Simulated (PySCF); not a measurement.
Atomic charges against the basis set

Species: C₄H₇Al.
Z-matrix (Å and degrees, PBE0-D3(BJ)/def2-SVP geometry), rows numbered from 1:
```
Al
C   1  1.9517
C   2  1.5095  1  119.67
C   3  1.4944  2   98.73  1  -157.33
C   3  1.4641  2   61.02  1  -108.04
H   1  1.5907  2  120.68  3  -146.38
H   1  1.5941  2  118.73  3    33.80
H   2  1.1048  1  116.89  3   146.41
H   3  1.0895  2  130.49  5   119.29
H   4  1.0969  3  117.17  5   106.85
H   4  1.1006  3  119.03  5  -108.24
H   5  1.0894  2  130.43  3  -119.45
```

PBE0 throughout (PySCF), one geometry, spherical d and f functions. One conformer (not necessarily the lowest) at the PBE0-D3(BJ)/def2-SVP geometry, without solvent, vibrations or thermal averaging. Atoms taken as equivalent share a column and are averaged. The first 7 of 9 kinds of atom are listed.

Mulliken charges (e):

| basis | functions | Al1 | C2 | C3/C5 | C4 | H6/H7 | H8 | H9/H12 |
| --- | --- | --- | --- | --- | --- | --- | --- | --- |
| STO-3G | 36 | +0.794 | -0.288 | -0.132 | -0.153 | -0.234 | +0.053 | +0.084 |
| 6-31G | 63 | +0.691 | -0.571 | -0.128 | -0.374 | -0.183 | +0.174 | +0.182 |
| pcSseg-0 | 63 | +1.062 | -0.831 | -0.293 | -0.416 | -0.255 | +0.259 | +0.265 |
| 6-31G* | 88 | +0.413 | -0.414 | -0.136 | -0.391 | -0.110 | +0.171 | +0.185 |
| cc-pVDZ | 109 | +0.347 | -0.166 | -0.085 | +0.033 | -0.105 | +0.027 | +0.029 |
| def2-SVP | 109 | +0.611 | -0.353 | -0.080 | -0.014 | -0.174 | +0.056 | +0.055 |
| aug-cc-pVDZ | 182 | -0.006 | +0.093 | +0.718 | +0.860 | +0.081 | -0.430 | -0.590 |
| 6-311+G(2d,p) | 185 | +0.780 | -0.722 | +0.043 | -0.429 | -0.132 | +0.099 | +0.111 |
| def2-TZVP | 203 | +0.346 | -0.241 | -0.161 | -0.179 | -0.095 | +0.099 | +0.140 |
| cc-pVTZ | 252 | +0.304 | -0.203 | -0.108 | -0.211 | -0.102 | +0.087 | +0.130 |
| IGLO-III | 254 | +0.721 | -0.301 | -0.109 | -0.167 | -0.235 | +0.092 | +0.078 |

IAO charges (e):

| basis | functions | Al1 | C2 | C3/C5 | C4 | H6/H7 | H8 | H9/H12 |
| --- | --- | --- | --- | --- | --- | --- | --- | --- |
| STO-3G | 36 | +1.002 | -0.481 | -0.153 | -0.256 | -0.291 | +0.108 | +0.128 |
| 6-31G | 63 | +0.659 | -0.469 | -0.148 | -0.277 | -0.175 | +0.137 | +0.154 |
| pcSseg-0 | 63 | +0.694 | -0.488 | -0.152 | -0.276 | -0.182 | +0.141 | +0.154 |
| 6-31G* | 88 | +0.720 | -0.475 | -0.140 | -0.259 | -0.198 | +0.127 | +0.148 |
| cc-pVDZ | 109 | +0.720 | -0.473 | -0.143 | -0.262 | -0.198 | +0.127 | +0.150 |
| def2-SVP | 109 | +0.743 | -0.476 | -0.138 | -0.255 | -0.207 | +0.124 | +0.146 |
| aug-cc-pVDZ | 182 | +0.727 | -0.477 | -0.149 | -0.270 | -0.200 | +0.129 | +0.155 |
| 6-311+G(2d,p) | 185 | +0.750 | -0.487 | -0.149 | -0.270 | -0.206 | +0.130 | +0.155 |
| def2-TZVP | 203 | +0.754 | -0.488 | -0.149 | -0.270 | -0.207 | +0.130 | +0.155 |
| cc-pVTZ | 252 | +0.746 | -0.486 | -0.149 | -0.271 | -0.205 | +0.130 | +0.155 |
| IGLO-III | 254 | +0.755 | -0.488 | -0.150 | -0.271 | -0.208 | +0.131 | +0.155 |

Hirshfeld charges (e):

```
        basis  functions     Al1      C2   C3/C5      C4   H6/H7      H8  H9/H12
       STO-3G         36  +0.600  -0.154  -0.069  -0.033  -0.183  -0.004  +0.029
        6-31G         63  +0.480  -0.184  -0.063  -0.068  -0.162  +0.027  +0.057
     pcSseg-0         63  +0.516  -0.183  -0.059  -0.069  -0.170  +0.018  +0.050
       6-31G*         88  +0.477  -0.182  -0.061  -0.067  -0.163  +0.028  +0.057
      cc-pVDZ        109  +0.502  -0.183  -0.061  -0.072  -0.169  +0.025  +0.054
     def2-SVP        109  +0.512  -0.186  -0.061  -0.073  -0.172  +0.025  +0.053
  aug-cc-pVDZ        182  +0.521  -0.196  -0.072  -0.083  -0.170  +0.030  +0.060
6-311+G(2d,p)        185  +0.523  -0.196  -0.072  -0.079  -0.170  +0.029  +0.058
    def2-TZVP        203  +0.515  -0.193  -0.070  -0.080  -0.169  +0.029  +0.058
      cc-pVTZ        252  +0.513  -0.192  -0.068  -0.079  -0.169  +0.029  +0.057
     IGLO-III        254  +0.518  -0.194  -0.072  -0.083  -0.167  +0.029  +0.058
```

Question: Which scheme is steadiest as the basis changes?

Answer: Largest range over the bases for any column: Hirshfeld 0.12 e, IAO 0.34 e, Mulliken 1.29 e. Hirshfeld charges move least and Mulliken charges most, counted in e. Without the minimal STO-3G basis the ranges are Hirshfeld 0.05, IAO 0.10, Mulliken 1.29 e.

Question: How much do the charges still move between the two largest bases, cc-pVTZ and IGLO-III?

Answer: At most, over all atoms: Mulliken 0.417 e, IAO 0.009 e, Hirshfeld 0.005 e.

Question: What do the same runs give for the total energy, the frontier levels and the dipole moment?

Answer: 
| basis | energy (Eh) | HOMO (eV) | LUMO (eV) | μ (D) |
| --- | --- | --- | --- | --- |
| STO-3G | -393.8693 | -5.05 | 3.84 | 0.73 |
| 6-31G | -398.5667 | -6.95 | -1.47 | 0.85 |
| pcSseg-0 | -398.0023 | -7.38 | -1.58 | 0.80 |
| 6-31G* | -398.6371 | -6.87 | -1.35 | 0.76 |
| cc-pVDZ | -398.6627 | -7.00 | -1.42 | 0.74 |
| def2-SVP | -398.4719 | -7.08 | -1.39 | 0.74 |
| aug-cc-pVDZ | -398.6711 | -7.07 | -1.50 | 0.74 |
| 6-311+G(2d,p) | -398.7020 | -7.10 | -1.47 | 0.72 |
| def2-TZVP | -398.7177 | -7.08 | -1.42 | 0.74 |
| cc-pVTZ | -398.7165 | -7.07 | -1.43 | 0.73 |
| IGLO-III | -398.7200 | -7.09 | -1.39 | 0.71 |

The dipole is fixed by the density alone, so its range of 0.14 D shows that the density itself changes with the basis, not only its division among atoms.

Run times: 11 timed runs behind this (inputs of 12 atoms) took 1.4 to 23 s of wall time each (median 7.2 s), on one thread of AMD EPYC 9R45 or Arm Neoverse V1. For example: PBE0/STO-3G NMR shielding, 1.4 s; PBE0/pcSseg-0 NMR shielding, 3.9 s; PBE0/def2-SVP NMR shielding, 6.6 s; PBE0/aug-cc-pVDZ NMR shielding, 14 s; PBE0/def2-TZVP NMR shielding, 17 s; PBE0/cc-pVTZ NMR shielding, 23 s. This isn't a like-for-like benchmark. The hosts were shared, so the times are rough.
